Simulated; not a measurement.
Results of a calculation; reference values are marked as such.
Species: the plutonium ion Pu75+. Configuration: [Ar] 3d1. Code: a radial shooting solver on a logarithmic mesh with Libxc functionals. Model: Dirac Kohn-Sham, PBE, spin-unpolarised, spherical densities, finite nucleus; open shells fill j = l - 1/2 first; Fermi nuclear charge, rms radius 5.8948 fm.

Radial electron density D(r) = 4 pi r^2 rho(r):

```
   r/bohr * D(r) (the largest magnitude, 168, reaches the edge; | marks zero)
 0.001745 |               *
 0.001936 |                 *
 0.002165 |                    *
 0.002403 |                      *
 0.002666 |                         *
 0.002982 |                           *
 0.003309 |                              *
 0.003701 |                                 *
 0.004107 |                                    *
 0.004593 |                                       *
 0.005097 |                                         *
 0.005656 |                                           *
 0.006326 |                                             *
 0.007019 |                                              *
 0.007851 |                                               *
 0.008711 |                                               *
 0.009744 |                                              *
  0.01081 |                                              *
    0.012 |                                            *
  0.01342 |                                           *
  0.01489 |                                          *
  0.01665 |                                         *
  0.01848 |                                        *
  0.02067 |                                         *
  0.02293 |                                           *
  0.02545 |                                              *
  0.02846 |                                                 *
  0.03158 |                                                    *
  0.03533 |                                                      *
   0.0392 |                                                      *
  0.04384 |                                                    *
  0.04865 |                                                *
  0.05398 |                                           *
  0.06038 |                                    *
    0.067 |                              *
  0.07494 |                         *
  0.08315 |                       *
    0.093 |                        *
   0.1032 |                         *
   0.1145 |                          *
   0.1281 |                          *
   0.1421 |                        *
    0.159 |                   *
   0.1764 |              *
   0.1973 |        *
   0.2189 |    *
   0.2429 |  *
   0.2717 |*
   0.3015 *
   0.3372 *
   0.3741 *
   0.4185 *
   0.4643 *
```

D(r) has 3 maxima, at r = 0.00844, 0.0380, 0.120 bohr, and minima at 0.0179, 0.0872 bohr, inside which lie 2.11, 10.71 electrons.

Run time: the calculation behind this took 0.07 s (wall time) on one thread (processor not recorded).
